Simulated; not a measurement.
Species: Ac71+. Configuration: [Ar]. Calculated with a radial shooting solver on a logarithmic mesh with Libxc functionals: Dirac Kohn-Sham, PBE, spin-unpolarised, spherical densities, finite nucleus; Fermi nuclear charge, rms radius 5.6697 fm.

Unscreened Slater integrals over Kohn-Sham orbitals (hartree). Large and small components are both included.

F0(3p3/2,3p3/2): 5.9688
F2(3p3/2,3p3/2): 2.9481
F0(3p3/2,3p1/2): 6.2633
G2(3p3/2,3p1/2): 2.9160
F0(3p3/2,3s1/2): 6.0574
G1(3p3/2,3s1/2): 3.8890
F0(3p3/2,2p3/2): 7.9048
F2(3p3/2,2p3/2): 2.1035
G0(3p3/2,2p3/2): 0.85346
G2(3p3/2,2p3/2): 0.93460
F0(3p1/2,3p1/2): 6.6312
F0(3p1/2,3s1/2): 6.3706
G1(3p1/2,3s1/2): 3.8808
F0(3p1/2,2p3/2): 8.6132
G2(3p1/2,2p3/2): 0.95340
F0(3s1/2,3s1/2): 6.1667
F0(3s1/2,2p3/2): 8.0240
G1(3s1/2,2p3/2): 0.83248
F0(2p3/2,2p3/2): 15.838
F2(2p3/2,2p3/2): 7.5254

Timing: the calculation behind this took 0.06 s of wall time on one thread (processor not recorded).
